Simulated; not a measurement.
Charge is removed step by step from the 6p down level of neutral plutonium, starting from [Hg] 5f6 6p(up 3, down 3) 7s2. Calculated with a radial shooting solver on a logarithmic mesh with Libxc functionals: scalar-relativistic Kohn-Sham, PBE, spin-polarised, spherical densities, point nucleus; open shells are filled with parallel spins first (spin-orbit coupling, left out, can overturn this in heavy ions).

| removed (e) | E - E(0) (eV) | eigenvalue (eV) | E minus straight line (eV) |
|---|---|---|---|
| 0 | 0.000 | -20.734 | 0.000 |
| 0.125 | 2.650 | -21.761 | -0.478 |
| 0.25 | 5.431 | -22.818 | -0.825 |
| 0.375 | 8.346 | -23.902 | -1.039 |
| 0.5 | 11.397 | -25.009 | -1.115 |
| 0.625 | 14.589 | -26.138 | -1.052 |
| 0.75 | 17.922 | -27.286 | -0.847 |
| 0.875 | 21.400 | -28.452 | -0.497 |
| 1 | 25.025 | -29.633 | 0.000 |

Removing the whole electron costs 25.025 eV by Delta-SCF, against 20.734 eV from minus the eigenvalue at the starting occupation. Slater's transition state (half an electron removed) gives 25.009 eV. Integrating minus the eigenvalue over the occupation (Janak's theorem) gives 25.067 eV. In this scalar-relativistic scheme the density is built from large components alone, so the theorem holds only approximately. The mean slope of the eigenvalue, de/dn, is 8.90 eV per electron.

Cost: 9 timed runs behind this needed 0.29 to 0.36 s of wall time each (median 0.3 s), on one thread (processor not recorded).
